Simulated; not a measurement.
Cu(CNMe)(SMe) (C3H6CuNS), relaxed as a singlet with RKS r2SCAN-D4/def2-SVP, starting from the GFN2-xTB geometry. Force threshold 0.02 eV/Å.

The relaxation made no stability test and no search for a lower SCF solution. No other spin state of charge 0 was run. Another isomer (singlet) lies 0.60 eV lower at PBE0-D4/def2-TZVP; other spin states weren't run for this one.

Start:

```xyz
12

C    -0.790    0.186   -0.804
C    -3.256    0.360   -1.439
C     3.165   -0.434    1.816
Cu    0.953    0.062   -0.397
N    -1.917    0.266   -1.091
S     3.082   -0.085    0.023
H    -3.339    0.481   -2.520
H    -3.705    1.221   -0.940
H    -3.777   -0.550   -1.134
H     2.710    0.381    2.374
H     4.217   -0.517    2.076
H     2.657   -1.370    2.036
```

(1) Estimate the energy that the relaxation releases and the steps that it takes.

(2) Does the start keep its bonding?

(3) Predict the relaxed structure.

## Answers

(1) 1.2 kcal/mol, in 5 steps; 13 s on 4 threads of Arm Neoverse V1 on a shared host. No frequencies were taken in this run, so the end may be a saddle point.

(2) By distances, no bond broke or formed. The bond that changes most is Cu4–S6, from 2.18 to 2.14 Å (atoms count from 1).

(3) 
Cartesian coordinates in Å:
```
C -0.7426 0.1827 -0.8301
C -3.2505 0.3572 -1.4235
C 3.1332 -0.4274 1.7937
Cu 1.0043 0.0585 -0.4156
N -1.8854 0.2620 -1.0968
S 3.0990 -0.0751 -0.0094
H -3.3670 0.4837 -2.5106
H -3.7041 1.2222 -0.9153
H -3.7806 -0.5568 -1.1140
H 2.6794 0.3840 2.3829
H 4.1872 -0.5181 2.0978
H 2.6271 -1.3731 2.0410
```
Bond lengths: 2 × C–N 1.18 to 1.41 Å; 1 × C–Cu 1.80 Å; 1 × C–S 1.84 Å; 1 × Cu–S 2.14 Å; 6 × C–H 1.10 Å.
